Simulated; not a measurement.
# Nudged elastic band run: C2H6AlFO

Input file:

```yaml
crystal:
  periodic: [false, false, false]
  atoms:
    - { symbol: C, position_ang: [-0.042234, 1.209652, 1.190005] }
    - { symbol: O, position_ang: [0.773119, 0.034696, 1.454244] }
    - { symbol: Al, position_ang: [0.732364, -1.093874, 0.195548] }
    - { symbol: C, position_ang: [-0.335797, -0.72508, -1.384439] }
    - { symbol: F, position_ang: [-1.039211, 0.512287, -1.359697] }
    - { symbol: H, position_ang: [0.586641, 2.122512, 1.218467] }
    - { symbol: H, position_ang: [-0.807704, 1.326567, 1.983665] }
    - { symbol: H, position_ang: [-0.565861, 1.177763, 0.202848] }
    - { symbol: H, position_ang: [1.536275, -2.340643, 0.365867] }
    - { symbol: H, position_ang: [0.30398, -0.740759, -2.295784] }
    - { symbol: H, position_ang: [-1.076173, -1.540219, -1.549823] }
magnetization:
  spin_polarized: true
basis:
  gaussian: { orbitals: STO-3G }
hamiltonian:
  xc: pbe0
neb:
  order_check: false
  images: 7
  f_tol: 0.05
  max_iterations: 60
  final_atoms:
    - { symbol: C, position_ang: [0.08852549, 0.92073958, 1.12408112] }
    - { symbol: O, position_ang: [0.63999127, -0.44267969, 1.15794464] }
    - { symbol: Al, position_ang: [0.8992326, -1.73169603, -0.36556753] }
    - { symbol: C, position_ang: [-0.42883089, -0.69246954, -1.55410858] }
    - { symbol: F, position_ang: [-1.12897081, 0.50052999, -1.14564831] }
    - { symbol: H, position_ang: [0.89879714, 1.67142138, 1.08582492] }
    - { symbol: H, position_ang: [-0.53360087, 1.10758021, 2.01797983] }
    - { symbol: H, position_ang: [-0.52408416, 0.91497598, 0.1642036] }
    - { symbol: H, position_ang: [1.2927664, -0.48813381, 1.93035441] }
    - { symbol: H, position_ang: [0.08773066, -0.41922552, -2.5056213] }
    - { symbol: H, position_ang: [-1.22615782, -1.39814055, -1.88854181] }
  initial_path:
    images:
      - { positions_ang: [[-0.042234, 1.209652, 1.190005], [0.773119, 0.034696, 1.454244], [0.732364, -1.093874, 0.195548], [-0.335797, -0.72508, -1.384439], [-1.039211, 0.512287, -1.359697], [0.586641, 2.122512, 1.218467], [-0.807704, 1.326567, 1.983665], [-0.565861, 1.177763, 0.202848], [1.536275, -2.340643, 0.365867], [0.30398, -0.740759, -2.295784], [-1.076173, -1.540219, -1.549823]] }
      - { positions_ang: [[0.02121811, 1.19856948, 1.2504255], [0.57771242, -0.02307259, 1.4401447], [0.72276138, -1.03775448, 0.10282462], [-0.33158388, -0.78690653, -1.49360083], [-1.19515041, 0.24790104, -1.40816111], [0.74707835, 1.96683417, 1.2715851], [-0.67156905, 1.3929276, 2.0807951], [-0.51139048, 1.31156475, 0.29604935], [1.37967883, -2.00780946, 0.54147836], [0.24480708, -0.64989043, -2.36890687], [-0.91816334, -1.66946154, -1.69173292]] }
      - { positions_ang: [[0.08467022, 1.18748695, 1.310846], [0.38230584, -0.08084118, 1.42604539], [0.71315877, -0.98163497, 0.01010124], [-0.32737075, -0.84873307, -1.60276266], [-1.35108983, -0.01648491, -1.45662521], [0.90751569, 1.81115634, 1.3247032], [-0.5354341, 1.45928819, 2.17792521], [-0.45691997, 1.4453665, 0.3892507], [1.22308265, -1.67497592, 0.71708971], [0.18563417, -0.55902186, -2.44202974], [-0.76015369, -1.79870407, -1.83364285]] }
      - { positions_ang: [[0.14812233, 1.17640443, 1.3712665], [0.18689926, -0.13860977, 1.41194609], [0.70355615, -0.92551545, -0.08262215], [-0.32315763, -0.9105596, -1.71192449], [-1.50702924, -0.28087087, -1.50508932], [1.06795304, 1.65547852, 1.3778213], [-0.39929916, 1.52564879, 2.27505531], [-0.40244945, 1.57916825, 0.48245205], [1.06648648, -1.34214239, 0.89270107], [0.12646125, -0.4681533, -2.51515261], [-0.60214403, -1.92794661, -1.97555277]] }
      - { positions_ang: [[0.21157444, 1.1653219, 1.431687], [-0.00850732, -0.19637836, 1.39784679], [0.69395354, -0.86939593, -0.17534553], [-0.31894451, -0.97238613, -1.82108632], [-1.66296865, -0.54525683, -1.55355342], [1.22839039, 1.49980069, 1.4309394], [-0.26316421, 1.59200938, 2.37218542], [-0.34797894, 1.71297, 0.5756534], [0.9098903, -1.00930885, 1.06831243], [0.06728834, -0.37728473, -2.58827548], [-0.44413438, -2.05718915, -2.11746269]] }
      - { positions_ang: [[0.18081221, 1.10417632, 1.35478553], [0.15361732, -0.25795369, 1.33787125], [0.7452733, -1.08497096, -0.22290103], [-0.3464161, -0.90240698, -1.75434189], [-1.52946919, -0.28381012, -1.45157714], [1.14599208, 1.54270586, 1.34466078], [-0.33077337, 1.47090209, 2.28363402], [-0.39200524, 1.5134715, 0.47279095], [1.00560933, -0.87901509, 1.28382292], [0.07239892, -0.38776993, -2.56761193], [-0.63964024, -1.892427, -2.06023247]] }
      - { positions_ang: [[0.15004997, 1.04303074, 1.27788406], [0.31574197, -0.31952903, 1.27789571], [0.79659307, -1.30054598, -0.27045653], [-0.3738877, -0.83242784, -1.68759745], [-1.39596973, -0.02236342, -1.34960086], [1.06359376, 1.58561104, 1.25838216], [-0.39838254, 1.34979479, 2.19508262], [-0.43603155, 1.31397299, 0.3699285], [1.10132835, -0.74872133, 1.49933342], [0.0775095, -0.39825512, -2.54694839], [-0.8351461, -1.72766485, -2.00300225]] }
      - { positions_ang: [[0.11928773, 0.98188516, 1.20098259], [0.47786662, -0.38110436, 1.21792017], [0.84791283, -1.51612101, -0.31801203], [-0.4013593, -0.76244869, -1.62085302], [-1.26247027, 0.23908329, -1.24762459], [0.98119545, 1.62851621, 1.17210354], [-0.4659917, 1.2286875, 2.10653123], [-0.48005786, 1.11447448, 0.26706605], [1.19704738, -0.61842757, 1.71484392], [0.08262008, -0.40874032, -2.52628484], [-1.03065196, -1.5629027, -1.94577203]] }
      - { positions_ang: [[0.08852549, 0.92073958, 1.12408112], [0.63999127, -0.44267969, 1.15794464], [0.8992326, -1.73169603, -0.36556753], [-0.42883089, -0.69246954, -1.55410858], [-1.12897081, 0.50052999, -1.14564831], [0.89879714, 1.67142138, 1.08582492], [-0.53360087, 1.10758021, 2.01797983], [-0.52408416, 0.91497598, 0.1642036], [1.2927664, -0.48813381, 1.93035441], [0.08773066, -0.41922552, -2.5056213], [-1.22615782, -1.39814055, -1.88854181]] }
```

Launched with:

```bash
$ dft run input.yaml --threads 1 --pin off --max-ram 2048MiB --backend cpu --events-out ev --progress --plain --runs-dir out
```

Output, in part (warnings, iteration lines):

```
NEB end point (image 0): max|allowed force component| = 8.426e-3 eV/Å (the criterion of neb.relax_end_points is 1.000e-2)
NEB end point (image 8): max|allowed force component| = 5.994e-3 eV/Å (the criterion of neb.relax_end_points is 1.000e-2)
NEB iter   1: max|band force component| = 1.301e1 eV/Å  barrier→ = 6.9346 eV  barrier← = 3.8239 eV  Δτ_max = 0.1976 Å  (220 SCF iters)
NEB iter   2: max|band force component| = 4.692e0 eV/Å  barrier→ = 4.5166 eV  barrier← = 1.4059 eV  Δτ_max = 0.1973 Å  (199 SCF iters)
NEB iter   3: max|band force component| = 2.436e0 eV/Å  barrier→ = 4.1338 eV  barrier← = 1.0230 eV  Δτ_max = 0.1999 Å  (195 SCF iters)
NEB iter   4: max|band force component| = 1.217e0 eV/Å  barrier→ = 4.0153 eV  barrier← = 0.9045 eV  Δτ_max = 0.2000 Å  (187 SCF iters)
NEB iter   5: max|band force component| = 8.294e-1 eV/Å  barrier→ = 3.9487 eV  barrier← = 0.8380 eV  Δτ_max = 0.1987 Å  (185 SCF iters)
NEB iter   6: max|band force component| = 7.090e-1 eV/Å  barrier→ = 3.8533 eV  barrier← = 0.7426 eV  Δτ_max = 0.2000 Å  (184 SCF iters)
NEB iter   7: max|band force component| = 6.797e-1 eV/Å  barrier→ = 3.8273 eV  barrier← = 0.7166 eV  Δτ_max = 0.2000 Å  (184 SCF iters)
NEB iter   8: max|band force component| = 4.102e-1 eV/Å  barrier→ = 3.7927 eV  barrier← = 0.6820 eV  CI = image 5  Δτ_max = 0.2000 Å  (185 SCF iters)
NEB iter   9: max|band force component| = 7.971e-1 eV/Å  barrier→ = 3.9154 eV  barrier← = 0.8046 eV  CI = image 5  Δτ_max = 0.1000 Å  (186 SCF iters)
NEB iter  10: max|band force component| = 6.462e-1 eV/Å  barrier→ = 3.9037 eV  barrier← = 0.7930 eV  CI = image 5  Δτ_max = 0.2000 Å  (181 SCF iters)
NEB iter  11: max|band force component| = 5.061e-1 eV/Å  barrier→ = 3.8869 eV  barrier← = 0.7762 eV  CI = image 5  Δτ_max = 0.2000 Å  (182 SCF iters)
NEB iter  12: max|band force component| = 6.205e-1 eV/Å  barrier→ = 3.8841 eV  barrier← = 0.7734 eV  CI = image 5  Δτ_max = 0.1994 Å  (182 SCF iters)
NEB iter  13: max|band force component| = 5.644e-1 eV/Å  barrier→ = 3.9094 eV  barrier← = 0.7987 eV  CI = image 5  Δτ_max = 0.1988 Å  (184 SCF iters)
NEB iter  14: max|band force component| = 7.548e-1 eV/Å  barrier→ = 3.9484 eV  barrier← = 0.8376 eV  CI = image 5  Δτ_max = 0.1004 Å  (187 SCF iters)
NEB iter  15: max|band force component| = 9.004e-1 eV/Å  barrier→ = 4.0576 eV  barrier← = 0.9469 eV  CI = image 5  Δτ_max = 0.1007 Å  (187 SCF iters)
NEB iter  16: max|band force component| = 5.097e-1 eV/Å  barrier→ = 4.1309 eV  barrier← = 1.0201 eV  CI = image 5  Δτ_max = 0.2000 Å  (183 SCF iters)
NEB iter  17: max|band force component| = 3.510e-1 eV/Å  barrier→ = 4.1625 eV  barrier← = 1.0518 eV  CI = image 5  Δτ_max = 0.1984 Å  (183 SCF iters)
NEB iter  18: max|band force component| = 4.015e-1 eV/Å  barrier→ = 4.1420 eV  barrier← = 1.0313 eV  CI = image 5  Δτ_max = 0.1001 Å  (181 SCF iters)
NEB iter  19: max|band force component| = 3.228e-1 eV/Å  barrier→ = 4.1289 eV  barrier← = 1.0182 eV  CI = image 5  Δτ_max = 0.1004 Å  (181 SCF iters)
NEB iter  20: max|band force component| = 1.931e-1 eV/Å  barrier→ = 4.1131 eV  barrier← = 1.0023 eV  CI = image 5  Δτ_max = 0.1002 Å  (182 SCF iters)
NEB iter  21: max|band force component| = 2.145e-1 eV/Å  barrier→ = 4.0967 eV  barrier← = 0.9859 eV  CI = image 5  Δτ_max = 0.1033 Å  (181 SCF iters)
NEB iter  22: max|band force component| = 8.728e-1 eV/Å  barrier→ = 4.0793 eV  barrier← = 0.9686 eV  CI = image 5  Δτ_max = 0.0503 Å  (184 SCF iters)
NEB iter  23: max|band force component| = 3.389e-1 eV/Å  barrier→ = 4.0705 eV  barrier← = 0.9597 eV  CI = image 5  Δτ_max = 0.1009 Å  (188 SCF iters)
NEB iter  24: max|band force component| = 1.933e-1 eV/Å  barrier→ = 4.0562 eV  barrier← = 0.9455 eV  CI = image 5  Δτ_max = 0.2000 Å  (182 SCF iters)
NEB iter  25: max|band force component| = 2.464e-1 eV/Å  barrier→ = 4.0498 eV  barrier← = 0.9391 eV  CI = image 5  Δτ_max = 0.0998 Å  (194 SCF iters)
NEB iter  26: max|band force component| = 1.644e-1 eV/Å  barrier→ = 4.0455 eV  barrier← = 0.9348 eV  CI = image 5  Δτ_max = 0.1006 Å  (184 SCF iters)
NEB iter  27: max|band force component| = 1.390e-1 eV/Å  barrier→ = 4.0447 eV  barrier← = 0.9339 eV  CI = image 5  Δτ_max = 0.0999 Å  (186 SCF iters)
NEB iter  28: max|band force component| = 9.804e-2 eV/Å  barrier→ = 4.0440 eV  barrier← = 0.9333 eV  CI = image 5  Δτ_max = 0.0998 Å  (178 SCF iters)
NEB iter  29: max|band force component| = 1.233e-1 eV/Å  barrier→ = 4.0439 eV  barrier← = 0.9332 eV  CI = image 5  Δτ_max = 0.0998 Å  (174 SCF iters)
NEB iter  30: max|band force component| = 3.917e-1 eV/Å  barrier→ = 4.0438 eV  barrier← = 0.9331 eV  CI = image 5  Δτ_max = 0.0500 Å  (186 SCF iters)
NEB iter  31: max|band force component| = 2.196e-1 eV/Å  barrier→ = 4.0438 eV  barrier← = 0.9330 eV  CI = image 5  Δτ_max = 0.1004 Å  (174 SCF iters)
NEB iter  32: max|band force component| = 1.457e-1 eV/Å  barrier→ = 4.0437 eV  barrier← = 0.9330 eV  CI = image 5  Δτ_max = 0.1999 Å  (178 SCF iters)
NEB iter  33: max|band force component| = 1.792e-1 eV/Å  barrier→ = 4.0437 eV  barrier← = 0.9329 eV  CI = image 5  Δτ_max = 0.1996 Å  (171 SCF iters)
NEB iter  34: max|band force component| = 1.803e-1 eV/Å  barrier→ = 4.0436 eV  barrier← = 0.9329 eV  CI = image 5  Δτ_max = 0.1996 Å  (170 SCF iters)
NEB iter  35: max|band force component| = 1.889e-1 eV/Å  barrier→ = 4.0436 eV  barrier← = 0.9329 eV  CI = image 5  Δτ_max = 0.1989 Å  (168 SCF iters)
NEB iter  36: max|band force component| = 2.702e-1 eV/Å  barrier→ = 4.0436 eV  barrier← = 0.9329 eV  CI = image 5  Δτ_max = 0.2000 Å  (164 SCF iters)
NEB iter  37: max|band force component| = 1.656e-1 eV/Å  barrier→ = 4.0436 eV  barrier← = 0.9329 eV  CI = image 5  Δτ_max = 0.2000 Å  (170 SCF iters)
NEB iter  38: max|band force component| = 3.633e-1 eV/Å  barrier→ = 4.0436 eV  barrier← = 0.9329 eV  CI = image 5  Δτ_max = 0.1006 Å  (173 SCF iters)
NEB iter  39: max|band force component| = 3.961e-1 eV/Å  barrier→ = 4.0436 eV  barrier← = 0.9329 eV  CI = image 5  Δτ_max = 0.0502 Å  (169 SCF iters)
NEB iter  40: max|band force component| = 2.801e-1 eV/Å  barrier→ = 4.0436 eV  barrier← = 0.9329 eV  CI = image 5  Δτ_max = 0.1001 Å  (168 SCF iters)
NEB iter  41: max|band force component| = 2.562e-1 eV/Å  barrier→ = 4.0436 eV  barrier← = 0.9329 eV  CI = image 5  Δτ_max = 0.1997 Å  (169 SCF iters)
NEB iter  42: max|band force component| = 2.189e-1 eV/Å  barrier→ = 4.0436 eV  barrier← = 0.9329 eV  CI = image 5  Δτ_max = 0.1993 Å  (171 SCF iters)
NEB iter  43: max|band force component| = 2.008e-1 eV/Å  barrier→ = 4.0436 eV  barrier← = 0.9329 eV  CI = image 5  Δτ_max = 0.1990 Å  (159 SCF iters)
NEB iter  44: max|band force component| = 1.787e-1 eV/Å  barrier→ = 4.0436 eV  barrier← = 0.9328 eV  CI = image 5  Δτ_max = 0.1982 Å  (171 SCF iters)
NEB iter  45: max|band force component| = 2.159e-1 eV/Å  barrier→ = 4.0435 eV  barrier← = 0.9328 eV  CI = image 5  Δτ_max = 0.0998 Å  (171 SCF iters)
NEB iter  46: max|band force component| = 2.160e-1 eV/Å  barrier→ = 4.0435 eV  barrier← = 0.9328 eV  CI = image 5  Δτ_max = 0.0998 Å  (166 SCF iters)
NEB iter  47: max|band force component| = 1.610e-1 eV/Å  barrier→ = 4.0435 eV  barrier← = 0.9328 eV  CI = image 5  Δτ_max = 0.1000 Å  (172 SCF iters)
NEB iter  48: max|band force component| = 7.471e-2 eV/Å  barrier→ = 4.0434 eV  barrier← = 0.9327 eV  CI = image 5  Δτ_max = 0.2000 Å  (170 SCF iters)
NEB iter  49: max|band force component| = 1.936e-1 eV/Å  barrier→ = 4.0434 eV  barrier← = 0.9326 eV  CI = image 5  Δτ_max = 0.1000 Å  (177 SCF iters)
NEB iter  50: max|band force component| = 1.776e-1 eV/Å  barrier→ = 4.0432 eV  barrier← = 0.9325 eV  CI = image 5  Δτ_max = 0.0999 Å  (170 SCF iters)
NEB iter  51: max|band force component| = 4.637e-1 eV/Å  barrier→ = 4.0425 eV  barrier← = 0.9317 eV  CI = image 5  Δτ_max = 0.0500 Å  (190 SCF iters)
NEB iter  52: max|band force component| = 2.135e-1 eV/Å  barrier→ = 4.0387 eV  barrier← = 0.9280 eV  CI = image 5  Δτ_max = 0.1003 Å  (192 SCF iters)
NEB iter  53: max|band force component| = 5.492e-1 eV/Å  barrier→ = 4.0230 eV  barrier← = 0.9122 eV  CI = image 5  Δτ_max = 0.0502 Å  (189 SCF iters)
NEB iter  54: max|band force component| = 6.071e-1 eV/Å  barrier→ = 4.0123 eV  barrier← = 0.9015 eV  CI = image 5  Δτ_max = 0.0499 Å  (192 SCF iters)
NEB iter  55: max|band force component| = 9.928e-1 eV/Å  barrier→ = 3.9961 eV  barrier← = 0.8853 eV  CI = image 5  Δτ_max = 0.0500 Å  (195 SCF iters)
NEB iter  56: max|band force component| = 1.044e0 eV/Å  barrier→ = 3.9825 eV  barrier← = 0.8718 eV  CI = image 5  Δτ_max = 0.0865 Å  (192 SCF iters)
NEB iter  57: max|band force component| = 1.326e0 eV/Å  barrier→ = 3.9673 eV  barrier← = 0.8566 eV  CI = image 5  Δτ_max = 0.0994 Å  (192 SCF iters)
NEB iter  58: max|band force component| = 1.455e0 eV/Å  barrier→ = 3.9237 eV  barrier← = 0.8129 eV  CI = image 5  Δτ_max = 0.1257 Å  (191 SCF iters)
NEB iter  59: max|band force component| = 1.673e0 eV/Å  barrier→ = 3.8631 eV  barrier← = 0.7524 eV  CI = image 5  Δτ_max = 0.1937 Å  (194 SCF iters)
NEB iter  60: max|band force component| = 1.842e0 eV/Å  barrier→ = 3.7836 eV  barrier← = 0.6729 eV  CI = image 5  Δτ_max = 0.1974 Å  (188 SCF iters)
Error: NEB band did not converge after 60 iterations: max|band force component| = 1.84e0 eV/Å (threshold 5.0e-2); raise `neb.max_iterations` in a new run, which can start from the last band evaluated (`neb.initial_path`, with `crystal.atoms` and `neb.final_atoms` set to its first and last images), …
```

It did not converge within its limit. The band didn't meet its force threshold, so its energies are provisional: the largest band force was still 1.84 eV/Å, and over the last iterations the top moved between 3.78 and 3.92 eV. Neighbouring images lie up to 4.7 Å apart, so the band is torn or far too coarse. The orbitals stay closed-shell, which can raise the energy where a bond breaks towards radicals; this wasn't checked here. Limits of this set-up: minimal basis.

Final band (atoms are numbered from 1 in the order of the input):

| image | path coordinate (Å) | energy (kcal/mol) | Al3–H9 (Å) | O2–H9 (Å) |
| --- | --- | --- | --- | --- |
| 0 | 0.00 | 0.0 | 1.49 | 2.72 |
| 1 | 4.68 | 3.2 | 1.49 | 2.68 |
| 2 | 9.37 | 2.7 | 1.50 | 2.76 |
| 3 | 14.05 | 2.8 | 1.50 | 2.77 |
| 4 | 18.74 | 2.8 | 1.49 | 2.70 |
| 5 | 23.42 | 87.3 | 1.60 | 1.53 |
| 6 | 24.13 | 80.1 | 2.09 | 1.03 |
| 7 | 24.84 | 72.1 | 2.60 | 1.01 |
| 8 | 25.55 | 71.7 | 2.64 | 1.01 |

Time of the run: 34 min on 1 thread of Arm Neoverse N1, with other jobs on the host, peak memory 0.14 GiB.
